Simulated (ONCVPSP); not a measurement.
**Pseudopotential generation for Pu (Z = 94): ONCV, PBEsol, scalar-relativistic.**

Input for ONCVPSP 4.0.1:

```
# ATOM AND REFERENCE CONFIGURATION
# atsym  z   nc   nv     iexc    psfile
  Pu 94.00   13    5  -116133      upf
#
#   n    l    f
    1    0    2.00
    2    0    2.00
    2    1    6.00
    3    0    2.00
    3    1    6.00
    3    2   10.00
    4    0    2.00
    4    1    6.00
    4    2   10.00
    4    3   14.00
    5    0    2.00
    5    1    6.00
    5    2   10.00
    5    3    5.00
    6    0    2.00
    6    1    6.00
    6    2    1.00
    7    0    2.00
#
# PSEUDOPOTENTIAL AND OPTIMIZATION
# lmax
    3
#
#   l,   rc,      ep,       ncon, nbas, qcut
    0    2.60    0.00    5    8    5.30
    1    2.90    0.00    5   10    6.10
    2    3.30    0.00    4    8    4.80
    3    1.15    0.00    5   10    9.80
#
# LOCAL POTENTIAL
# lloc, lpopt,  rc(5),   dvloc0
    4    5    0.75    4.00
#
# VANDERBILT-KLEINMAN-BYLANDER PROJECTORs
# l, nproj, debl
    0    2    0.60
    1    1    2.30
    2    2    0.60
    3    2    1.40
#
# MODEL CORE CHARGE
# icmod, fcfact, rcfact
    1    0.40    0.00
#
# LOG DERIVATIVE ANALYSIS
# epsh1, epsh2, depsh
   -3.00    5.00    0.02
#
# OUTPUT GRID
# rlmax, drl
    6.00    0.01
#
# TEST CONFIGURATIONS
# ncnf
    4
# nvcnf
#   n    l    f
    5
    5    3    6.00
    6    0    2.00
    6    1    6.00
    6    2    0.00
    7    0    2.00
#
    5
    5    3    6.00
    6    0    2.00
    6    1    6.00
    6    2    0.00
    7    0    1.00
#
    5
    5    3    6.00
    6    0    2.00
    6    1    6.00
    6    2    0.00
    7    0    0.00
#
    6
    5    3    6.00
    6    0    2.00
    6    1    6.00
    6    2    0.00
    7    0    0.00
    7    1    1.00
#
```

Command:

```bash
oncvpsp.x < Pu.dat > Pu.out
```

Resulting log (shortened: citation, most of the input echo, consistency checks and plot data are left out):

```
ONCVPSP  (Optimized Norm-Conservinng Vanderbilt PSeudopotential)
scalar-relativistic version 4.0.1

#   n    l    f        energy (Ha)
    1    0    2.00    -4.4972136E+03
    2    0    2.00    -8.4790178E+02
    2    1    6.00    -6.9844758E+02
    3    0    2.00    -2.1564063E+02
    3    1    6.00    -1.7440478E+02
    3    2   10.00    -1.3996751E+02
    4    0    2.00    -5.5705614E+01
    4    1    6.00    -4.2257109E+01
    4    2   10.00    -2.9184933E+01
    4    3   14.00    -1.5474741E+01
    5    0    2.00    -1.2562524E+01
    5    1    6.00    -8.3544496E+00
    5    2   10.00    -4.0479691E+00
    5    3    5.00    -1.8992751E-01
    6    0    2.00    -1.9132455E+00
    6    1    6.00    -9.0798504E-01
    6    2    1.00    -8.1245295E-02
    7    0    2.00    -1.6200750E-01

Reference configufation results
  iterations    29
  all-electron total energy (Ha)   -2.95638647D+04

Begin loop to  construct optimized pseudo wave functions
and semi-local pseudopoentials for all angular momenta

Calculating optimized projector #   1

 for l=   0

    Fraction of norm inside rc  0.986407
    Optimizing pswf for qcut=   5.29 a_B^-1,  ecut=  14.02 Ha
    Residual kinetic energy error=  6.30D-06 Ha

    Energy error per electron        Cutoff
         Ha          eV             Ha
         0.01000     0.27211        7.51
         0.00100     0.02721       10.17
         0.00010     0.00272       11.95
         0.00001     0.00027       14.29

Calculating optimized projector #   2

 for l=   0

    Fraction of norm inside rc  0.138537
    Optimizing pswf for qcut=   5.29 a_B^-1,  ecut=  14.02 Ha
    Residual kinetic energy error=  7.04D-06 Ha

    Energy error per electron        Cutoff
         Ha          eV             Ha
         0.01000     0.27211        5.94
         0.00100     0.02721        9.46
         0.00010     0.00272       11.76
         0.00001     0.00027       14.15

Calculating optimized projector #   1

 for l=   1

    Fraction of norm inside rc  0.958809
    Optimizing pswf for qcut=   6.11 a_B^-1,  ecut=  18.64 Ha
    Residual kinetic energy error=  1.45D-08 Ha

    Energy error per electron        Cutoff
         Ha          eV             Ha
         0.01000     0.27211        4.04
         0.00100     0.02721        9.64
         0.00010     0.00272       12.55
         0.00001     0.00027       14.52

   Wellstate for l =  2  n =  7
     eigenvalue =   0.5188
     asymptotic potential =   1.0188
     half-point radius =  5.1574

Calculating optimized projector #   1

 for l=   2

    Fraction of norm inside rc  0.610714
    Optimizing pswf for qcut=   4.80 a_B^-1,  ecut=  11.53 Ha
    Residual kinetic energy error=  3.60D-09 Ha

    Energy error per electron        Cutoff
         Ha          eV             Ha
         0.01000     0.27211        3.82
         0.00100     0.02721        5.46
         0.00010     0.00272        6.92
         0.00001     0.00027        8.20

Calculating optimized projector #   2

 for l=   2

    Fraction of norm inside rc  0.278050
    Optimizing pswf for qcut=   4.80 a_B^-1,  ecut=  11.53 Ha
    Residual kinetic energy error=  1.99D-08 Ha

    Energy error per electron        Cutoff
         Ha          eV             Ha
         0.01000     0.27211        4.46
         0.00100     0.02721        5.95
         0.00010     0.00272        6.93
         0.00001     0.00027        7.86

   Wellstate for l =  3  n =  6
     eigenvalue =   1.2101
     asymptotic potential =   1.7101
     half-point radius =  3.2681

Calculating optimized projector #   1

 for l=   3

    Fraction of norm inside rc  0.459154
    Optimizing pswf for qcut=   9.80 a_B^-1,  ecut=  48.05 Ha
    Residual kinetic energy error=  9.23D-03 Ha

    Energy error per electron        Cutoff
         Ha          eV             Ha
         0.01000     0.27211       47.58
         0.00100     0.02721      188.79
         0.00010     0.00272      306.50
         0.00001     0.00027      335.39

Calculating optimized projector #   2

 for l=   3

    Fraction of norm inside rc  0.103785
    Optimizing pswf for qcut=   9.80 a_B^-1,  ecut=  48.05 Ha
    Residual kinetic energy error=  3.80D-03 Ha

    Energy error per electron        Cutoff
         Ha          eV             Ha
         0.01000     0.27211       43.18
         0.00100     0.02721       55.03
         0.00010     0.00272      141.84
         0.00001     0.00027      366.54

Construct Vanderbilt / Kleinmman-Bylander projectors

B matrix Hermiticity error, ll=   0
   1   2    1.8239E-04

  Orthonormal projector coefficients  2.2554E+01  1.3084E+00

B matrix Hermiticity error, ll=   2
   1   2    3.9860E-05

  Orthonormal projector coefficients  7.1719E+00  2.7762E-01

B matrix Hermiticity error, ll=   3
   1   2    2.8547E-04

  Orthonormal projector coefficients -1.2646E+03  8.7314E+00

Model core correction analysis
  based on d2Exc/dn_idn_j

d2excae - all-electron derivatives

   -1.511383D-02   -1.549692D-02   -1.206261D-02   -4.320770D-03
   -1.874510D-03
   -1.549394D-02   -2.183115D-02   -1.749507D-02   -4.645698D-03
   -1.386749D-03
   -1.205255D-02   -1.749778D-02   -1.932107D-02   -8.899824D-03
   -2.760902D-03
   -4.418578D-03   -4.690409D-03   -9.156198D-03   -1.046604D-02
   -6.456579D-03
   -2.064968D-03   -1.455198D-03   -3.193583D-03   -7.113460D-03
   -6.192135D-03

d2excps - pseudofunction derivatives with no core correction

   -3.023710D-02   -2.654684D-02   -1.791503D-02   -5.220555D-03
   -2.805166D-03
   -2.654388D-02   -2.803560D-02   -1.997331D-02   -5.434350D-03
   -2.030966D-03
   -1.790540D-02   -1.997611D-02   -2.029459D-02   -9.219249D-03
   -3.028091D-03
   -5.318412D-03   -5.479087D-03   -9.475606D-03   -1.041550D-02
   -6.488137D-03
   -2.995700D-03   -2.099314D-03   -3.460747D-03   -7.144946D-03
   -6.249053D-03

rms 2nd derivative error    4.894606E-03

Polynomial model core charge

d2excps - pseudofunction derivatives with core correction

   -1.645416D-02   -1.645598D-02   -1.344520D-02   -4.747330D-03
   -1.907153D-03
   -1.645311D-02   -1.856447D-02   -1.624456D-02   -5.029237D-03
   -1.201413D-03
   -1.343516D-02   -1.624721D-02   -1.845687D-02   -9.017297D-03
   -2.735351D-03
   -4.845137D-03   -5.073939D-03   -9.273653D-03   -1.040671D-02
   -6.462566D-03
   -2.097611D-03   -1.269828D-03   -3.168018D-03   -7.119388D-03
   -6.173876D-03

rms 2nd derivative error    9.542963E-04

Pseudoatom total energy  -72.230373

Diagnostic tests using Vanderbilt-Kleinman-Bylander pseudopotentials
  1 or more projectors used as specified by nproj input data

   l    rcore       rmatch      e in        delta e   norm test  slope test

   0   2.6026749   2.6816978  -1.9132455   0.0000003   1.0001409   1.0001268
   0   2.6026749   2.6816978  -0.1620075   0.0000004   1.0000306   1.0000288

   1   2.9159600   3.0044949  -0.9079850   0.0000000   1.0000004   0.9999981

   2   3.3062764   3.4066621  -0.0812453   0.0000000   1.0000305   1.0000332
   2   3.3062764   3.4066621   0.5187547   0.0000019   1.0001213   1.0001213

   3   1.1537044   1.1887334  -0.1899275   0.0001593   1.0002422   1.0003943
   3   1.1537044   1.1887334   1.2100725   0.0002509   1.0004684   1.0004684

 Testing for bound ghosts
   n   l    E NL Schr. Eq   E Basis Diag.   E Cutoff

       0                      -26.237976     39.26  WARNING - GHOST(-)
   1   0       -1.913245       -1.913207     39.26
   2   0       -0.162007       -0.154789     39.26

       1                      -15.830360     46.75  WARNING - GHOST(-)
   2   1       -0.907985       -0.907977     46.75

       2                       -5.448827     31.49  WARNING - GHOST(-)
   3   2       -0.081245       -0.080524     31.49

       3                    -1035.053339    458.23  WARNING - GHOST(-)
   4   3       -0.189768       -0.171779    458.23

 Testing for highly-localized positive-energy ghosts
       l    <radius>/rc     E Basis Diag.   E Cutoff

       0        0.229712        0.381148     39.26  WARNING - GHOST(+)

Test configuration 0

   n   l     f        eae           eps        diff
   1   0  2.0000-4497.21362074
   2   0  2.0000 -847.90177818
   2   1  6.0000 -698.44758163
   3   0  2.0000 -215.64063376
   3   1  6.0000 -174.40478472
   3   2 10.0000 -139.96751441
   4   0  2.0000  -55.70561431
   4   1  6.0000  -42.25710856
   4   2 10.0000  -29.18493251
   4   3 14.0000  -15.47474078
   5   0  2.0000  -12.56252436
   5   1  6.0000   -8.35444955
   5   2 10.0000   -4.04796906
   5   3  5.0000   -0.18992751   -0.18976826    1.59D-04
   6   0  2.0000   -1.91324549   -1.91324516    3.29D-07
   6   1  6.0000   -0.90798504   -0.90798500    3.60D-08
   6   2  1.0000   -0.08124530   -0.08124525    4.06D-08
   7   0  2.0000   -0.16200750   -0.16200715    3.51D-07

    Total energies and differences
      AE_ref= -2.95638647D+04  AE_tst= -2.95638647D+04  dif=  0.00D+00
      PS_ref= -7.22303728D+01  PS_tst= -7.22303728D+01  dif= -2.81D-12
      PSP excitation error=  2.81D-12

Test configuration 1

   n   l     f        eae           eps        diff
   1   0  2.0000-4497.06217032
   2   0  2.0000 -847.74296086
   2   1  6.0000 -698.28929059
   3   0  2.0000 -215.47194509
   3   1  6.0000 -174.23610172
   3   2 10.0000 -139.79936521
   4   0  2.0000  -55.53826321
   4   1  6.0000  -42.09007681
   4   2 10.0000  -29.01792127
   4   3 14.0000  -15.30668752
   5   0  2.0000  -12.39726927
   5   1  6.0000   -8.19224309
   5   2 10.0000   -3.89289157
   5   3  6.0000   -0.07340795   -0.07510982   -1.70D-03
   6   0  2.0000   -1.80368640   -1.80124131    2.45D-03
   6   1  6.0000   -0.82369776   -0.82441456   -7.17D-04
   7   0  2.0000   -0.14272703   -0.14254798    1.79D-04

    Total energies and differences
      AE_ref= -2.95638647D+04  AE_tst= -2.95639316D+04  dif= -6.70D-02
      PS_ref= -7.22303728D+01  PS_tst= -7.22960743D+01  dif= -6.57D-02
      PSP excitation error= -1.28D-03

Test configuration 2

   n   l     f        eae           eps        diff
   1   0  2.0000-4497.28828682
   2   0  2.0000 -847.96797406
   2   1  6.0000 -698.51434802
   3   0  2.0000 -215.69594132
   3   1  6.0000 -174.46009749
   3   2 10.0000 -140.02339843
   4   0  2.0000  -55.76242275
   4   1  6.0000  -42.31426204
   4   2 10.0000  -29.24209795
   4   3 14.0000  -15.53075541
   5   0  2.0000  -12.62153089
   5   1  6.0000   -8.41675063
   5   2 10.0000   -4.11794573
   5   3  6.0000   -0.29941581   -0.30143701   -2.02D-03
   6   0  2.0000   -2.03221914   -2.02969099    2.53D-03
   6   1  6.0000   -1.05254680   -1.05323227   -6.85D-04
   7   0  1.0000   -0.32826094   -0.32800225    2.59D-04

    Total energies and differences
      AE_ref= -2.95638647D+04  AE_tst= -2.95636980D+04  dif=  1.67D-01
      PS_ref= -7.22303728D+01  PS_tst= -7.20625112D+01  dif=  1.68D-01
      PSP excitation error= -1.23D-03

Test configuration 3

   n   l     f        eae           eps        diff
   1   0  2.0000-4497.55054525
   2   0  2.0000 -848.22868861
   2   1  6.0000 -698.77511090
   3   0  2.0000 -215.95529770
   3   1  6.0000 -174.71945034
   3   2 10.0000 -140.28280185
   4   0  2.0000  -56.02196453
   4   1  6.0000  -42.57382856
   4   2 10.0000  -29.50164730
   4   3 14.0000  -15.79016168
   5   0  2.0000  -12.88107620
   5   1  6.0000   -8.67656019
   5   2 10.0000   -4.37834871
   5   3  6.0000   -0.55964501   -0.56203610   -2.39D-03
   6   0  2.0000   -2.29610051   -2.29344473    2.66D-03
   6   1  6.0000   -1.31474440   -1.31529026   -5.46D-04

    Total energies and differences
      AE_ref= -2.95638647D+04  AE_tst= -2.95632699D+04  dif=  5.95D-01
      PS_ref= -7.22303728D+01  PS_tst= -7.16343842D+01  dif=  5.96D-01
      PSP excitation error= -1.26D-03

Test configuration 4

psatom: WARNING lschvkbb convergence error n,l,iter=   3   1   2
ea(ii),et,emin,emax -3.510245E-01 -3.861270E-01 -3.861270E-01 -3.861270E-01
run_config: WARNING for fully non-local PS atom, stg. 2
 WARNING no output for configuration 5
```

Note: ghosts flagged at negative energy: s at -714.0 eV, p at -430.8 eV, d at -148.3 eV, f at -28165.2 eV; GHOST(+) flagged for s at 10.4 eV. A true bound ghost makes a file unfit for plane-wave use.

The run took about 9.9 s on one core of a shared server CPU.
